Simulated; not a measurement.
Consider the formal exchange of groups at the Si–In bond: `[CH3][In]([SiH3])[Cl]` + `CCF` → `FCC[SiH3]` + `[CH3][InH][Cl]`.

Computed with an electronic-structure code on PBE0-D4/def2-TZVP structures; ΔE is electronic, products minus reactants. CBS: MP2 limit from def2 TZ/QZ plus the TZ coupled-cluster correction, frozen cores. DFT in def2-TZVPP. B3LYP here is the variant with VWN-RPA as its local correlation; programs differ in this. Elements past krypton have def2 core potentials. For In outer-core shells are correlated without core-valence functions, which leaves a few kJ/mol of doubt a bond. Each species was taken in one conformer, which may not be the lowest.

| level | ΔE (kJ/mol) | difference from CCSD(T)/CBS |
| --- | --- | --- |
| PBE-D4 | 54.1 | 6.7 |
| revPBE-D4 | 49.5 | 2.1 |
| B97M-V | 41.5 | -5.9 |
| B3LYP-D4 | 49.0 | 1.6 |
| r2SCANh-D4 | 48.2 | 0.8 |
| r2SCAN0-D4 | 47.9 | 0.5 |
| PBE | 55.8 | 8.4 |
| revPBE | 58.3 | 10.9 |
| PBE0 | 52.8 | 5.4 |
| RPA@PBE/def2-TZVPP | 42.7 | -4.7 |
| HF/def2-SVP | 47.0 | -0.4 |
| MP2/def2-SVP | 44.9 | -2.5 |
| SCS-MP2/def2-TZVPP | 44.1 | -3.3 |
| CCSD(T)/def2-TZVPP | 45.2 | -2.2 |
| HF/CBS(def2) | 41.8 | -5.6 |
| MP2/CBS(def2) | 48.0 | 0.6 |
| CCSD(T)/CBS | 47.4 | 0 |

Largest T1 diagnostic among the species: 0.012.

Leaving LDA and LC-ωPBE aside and taking each functional with its dispersion term where it has one, the values spread over 12.6 kJ/mol, from B97M-V to PBE-D4. LDA lies −8.3 kJ/mol from PBE without D4. From BLYP to BHLYP (50 % exact exchange), in def2-TZVPP and without D4, ΔE moves by −7.8 kJ/mol.

CCSD(T)/CBS has its own doubt, a few kJ/mol and more with outer-core shells, so smaller differences from it don't rank the levels.

Wall times of runs on species here (7 to 11 atoms): revPBE-D4/def2-TZVPP single point (4 runs), 1.3 to 3.2 s each; LC-wPBE/def2-TZVPP single point (2 runs), 1.5 to 3.9 s each; PBE0-D4/def2-TZVPP single point (4 runs), 1.6 to 4.1 s each; B3LYP-D4/def2-TZVPP single point (4 runs), 2 to 7 s each; PBE0-D4/def2-TZVP relaxation (4 runs), 9.5 to 59 s each; PBE0-D4/def2-TZVP vibrational analysis (4 runs), 30 s to 3.3 min each. They ran on 2 to 4 threads of Arm Neoverse V1 (where recorded). Some hosts were shared with other jobs. The program was a development build.
